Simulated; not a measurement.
Minus the highest occupied eigenvalue as an estimate of the ionisation energy, Ru to Ru19+. The LB94 potential has the -1/r tail that LDA and GGA lack but no energy functional. Method: scalar-relativistic Kohn-Sham, LB94 model potential, spin-polarised, spherical densities, finite nucleus; open shells are filled with parallel spins first (spin-orbit coupling, left out, can overturn this in heavy ions); Fermi nuclear charge, rms radius 4.4809 fm; computed with a radial shooting solver on a logarithmic mesh with Libxc functionals.

[
 {"species": "Ru", "configuration": "[Kr] 4d7 5s1", "HOMO": "5s up", "-e(HOMO) (eV)": "8.828", "<r> (bohr)": "3.11", "IE, NIST (eV)": "7.361", "kind": "exp."},
 {"species": "Ru+", "configuration": "[Kr] 4d7", "HOMO": "4d down", "-e(HOMO) (eV)": "18.473", "<r> (bohr)": "1.61", "IE, NIST (eV)": "16.8", "kind": "semi-emp."},
 {"species": "Ru2+", "configuration": "[Kr] 4d6", "HOMO": "4d down", "-e(HOMO) (eV)": "30.863", "<r> (bohr)": "1.51", "IE, NIST (eV)": "28.470", "kind": "semi-emp."},
 {"species": "Ru3+", "configuration": "[Kr] 4d5", "HOMO": "4d up", "-e(HOMO) (eV)": "46.011", "<r> (bohr)": "1.44", "IE, NIST (eV)": "45", "kind": "theory"},
 {"species": "Ru4+", "configuration": "[Kr] 4d4", "HOMO": "4d up", "-e(HOMO) (eV)": "60.975", "<r> (bohr)": "1.37", "IE, NIST (eV)": "59", "kind": "theory"},
 {"species": "Ru5+", "configuration": "[Kr] 4d3", "HOMO": "4d up", "-e(HOMO) (eV)": "76.994", "<r> (bohr)": "1.32", "IE, NIST (eV)": "76", "kind": "theory"},
 {"species": "Ru6+", "configuration": "[Kr] 4d2", "HOMO": "4d up", "-e(HOMO) (eV)": "93.990", "<r> (bohr)": "1.27", "IE, NIST (eV)": "93", "kind": "theory"},
 {"species": "Ru7+", "configuration": "[Kr] 4d1", "HOMO": "4d up", "-e(HOMO) (eV)": "111.93", "<r> (bohr)": "1.22", "IE, NIST (eV)": "110", "kind": "theory"},
 {"species": "Ru8+", "configuration": "[Kr]", "HOMO": "4p", "-e(HOMO) (eV)": "179.57", "<r> (bohr)": "1.03", "IE, NIST (eV)": "178.41", "kind": "semi-emp."},
 {"species": "Ru9+", "configuration": "[Ar] 3d10 4s2 4p5", "HOMO": "4p down", "-e(HOMO) (eV)": "201.25", "<r> (bohr)": "1.01", "IE, NIST (eV)": "198", "kind": "theory"},
 {"species": "Ru10+", "configuration": "[Ar] 3d10 4s2 4p4", "HOMO": "4p down", "-e(HOMO) (eV)": "223.63", "<r> (bohr)": "0.991", "IE, NIST (eV)": "220", "kind": "theory"},
 {"species": "Ru11+", "configuration": "[Ar] 3d10 4s2 4p3", "HOMO": "4p up", "-e(HOMO) (eV)": "248.42", "<r> (bohr)": "0.979", "IE, NIST (eV)": "245", "kind": "theory"},
 {"species": "Ru12+", "configuration": "[Ar] 3d10 4s2 4p2", "HOMO": "4p up", "-e(HOMO) (eV)": "271.88", "<r> (bohr)": "0.961", "IE, NIST (eV)": "271", "kind": "theory"},
 {"species": "Ru13+", "configuration": "[Ar] 3d10 4s2 4p1", "HOMO": "4p up", "-e(HOMO) (eV)": "295.96", "<r> (bohr)": "0.943", "IE, NIST (eV)": "295.9", "kind": "semi-emp."},
 {"species": "Ru14+", "configuration": "[Ar] 3d10 4s2", "HOMO": "4s", "-e(HOMO) (eV)": "357.02", "<r> (bohr)": "0.885", "IE, NIST (eV)": "348", "kind": "theory"},
 {"species": "Ru15+", "configuration": "[Ar] 3d10 4s1", "HOMO": "4s up", "-e(HOMO) (eV)": "383.88", "<r> (bohr)": "0.874", "IE, NIST (eV)": "376.3", "kind": "exp."},
 {"species": "Ru16+", "configuration": "[Ar] 3d10", "HOMO": "3d", "-e(HOMO) (eV)": "666.46", "<r> (bohr)": "0.374", "IE, NIST (eV)": "670", "kind": "theory"},
 {"species": "Ru17+", "configuration": "[Ar] 3d9", "HOMO": "3d down", "-e(HOMO) (eV)": "722.89", "<r> (bohr)": "0.367", "IE, NIST (eV)": "723", "kind": "theory"},
 {"species": "Ru18+", "configuration": "[Ar] 3d8", "HOMO": "3d down", "-e(HOMO) (eV)": "780.82", "<r> (bohr)": "0.361", "IE, NIST (eV)": "784", "kind": "theory"},
 {"species": "Ru19+", "configuration": "[Ar] 3d7", "HOMO": "3d down", "-e(HOMO) (eV)": "840.20", "<r> (bohr)": "0.355", "IE, NIST (eV)": "845", "kind": "theory"}
]

Reference values: NIST Atomic Spectra Database (exp. = measured, semi-emp. = semi-empirical, theory = theoretical value adopted there). Open shells are spherical and high-spin; term and fine-structure splittings are not resolved.

Run times: 20 timed runs behind this took 0.13 to 3.8 s of wall time each (median 0.17 s), on one thread (processor not recorded).
